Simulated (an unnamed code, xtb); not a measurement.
**C3H10AlNO: which of two isomers lies lower**

Structure I: `CC[O][AlH][NH]C`, a singlet. Structure II: `C[O][AlH][N](C)C`, a singlet. Both are isolated molecules in the gas phase, relaxed with PBE0-D3(BJ)/def2-SVP; the shapes shown needn't be the lowest conformers.

I (Å):

| atom | x (Å) | y (Å) | z (Å) |
| --- | --- | --- | --- |
| C | -0.2858 | 1.5341 | -3.2926 |
| C | -1.1429 | 0.6419 | -2.4165 |
| C | 1.9757 | -3.0890 | 0.5210 |
| Al | 0.2607 | -1.6127 | -1.2816 |
| N | 1.3198 | -1.8703 | 0.1137 |
| O | -0.3746 | -0.0471 | -1.4824 |
| H | -0.9044 | 2.1076 | -4.0005 |
| H | 0.4339 | 0.9350 | -3.8731 |
| H | 0.2850 | 2.2440 | -2.6749 |
| H | -1.7229 | -0.0535 | -3.0569 |
| H | -1.8874 | 1.2605 | -1.8809 |
| H | -0.0686 | -2.8019 | -2.2725 |
| H | 1.5158 | -1.0949 | 0.7395 |
| H | 1.6613 | -3.4337 | 1.5241 |
| H | 1.7367 | -3.9040 | -0.1813 |
| H | 3.0783 | -2.9999 | 0.5384 |

II (Å):

```yaml
atoms:
  - { symbol: C, position_ang: [0.1184, 2.4397, 0.7075] }
  - { symbol: C, position_ang: [0.4356, -2.6427, -1.7239] }
  - { symbol: C, position_ang: [-0.8553, -0.7708, -2.5251] }
  - { symbol: Al, position_ang: [0.6087, -0.2985, -0.1413] }
  - { symbol: N, position_ang: [0.0418, -1.2738, -1.5149] }
  - { symbol: O, position_ang: [0.0320, 1.2966, -0.0682] }
  - { symbol: H, position_ang: [-0.8788, 2.7429, 1.0755] }
  - { symbol: H, position_ang: [0.5180, 3.2862, 0.1195] }
  - { symbol: H, position_ang: [0.7720, 2.3170, 1.5927] }
  - { symbol: H, position_ang: [1.5931, -0.9131, 0.9329] }
  - { symbol: H, position_ang: [-0.4341, -3.3304, -1.7277] }
  - { symbol: H, position_ang: [0.9583, -2.7827, -2.6917] }
  - { symbol: H, position_ang: [1.1195, -2.9830, -0.9295] }
  - { symbol: H, position_ang: [-0.4024, -0.8093, -3.5362] }
  - { symbol: H, position_ang: [-1.1227, 0.2760, -2.3165] }
  - { symbol: H, position_ang: [-1.7951, -1.3571, -2.5722] }
```

**Question.** Which of the two would you expect CCSD(T)/def2-SVP + ΔMP2/def2-TZVPP electronic energies to favour?

**Answer.** Structure I; the calculation gives E(II) − E(I) = +38.3 kJ/mol.

The same difference at several levels:

```tsv
level	geometry	E(II) − E(I) (kJ/mol)	departure from the last row (kJ/mol)	job, with rough time for the two
GFN2-xTB	GFN2-xTB	+17.9	−20.3	optimisation
HF/STO-3G	GFN2-xTB	+19.0	−19.2	single point, 0.3 s
r2SCAN-D4/def2-SVP	GFN2-xTB	+37.5	−0.8	single point, 3.8 s
PBE0-D3(BJ)/def2-SVP	PBE0-D3(BJ)/def2-SVP	+35.3	−3.0	optimisation, 1.8 min
HF/def2-SVP	PBE0-D3(BJ)/def2-SVP	+38.9	+0.7	part of the CCSD(T) run
MP2/def2-SVP	PBE0-D3(BJ)/def2-SVP	+37.1	−1.2	part of the CCSD(T) run
CCSD(T)/def2-SVP	PBE0-D3(BJ)/def2-SVP	+35.5	−2.8	single point
CCSD(T)/def2-SVP + ΔMP2/def2-TZVPP	PBE0-D3(BJ)/def2-SVP	+38.3		single point, 57 s
```

As drawn, II has 1 C–N, 1 C–H in place of 1 C–C, 1 N–H.

The levels shown agree on the order. The largest departure from CCSD(T)/def2-SVP + ΔMP2/def2-TZVPP is that of GFN2-xTB, 20.3 kJ/mol. A small imaginary or near-zero mode remains, so no thermal terms are given. The last row adds to CCSD(T) the change of the MP2 difference between the two basis sets, here +2.8 kJ/mol.

The correlated steps freeze 10 core orbitals. Codes used: unnamed code, xtb 6.7.1; the last row on 4 threads of Arm Neoverse V1 on a shared host.
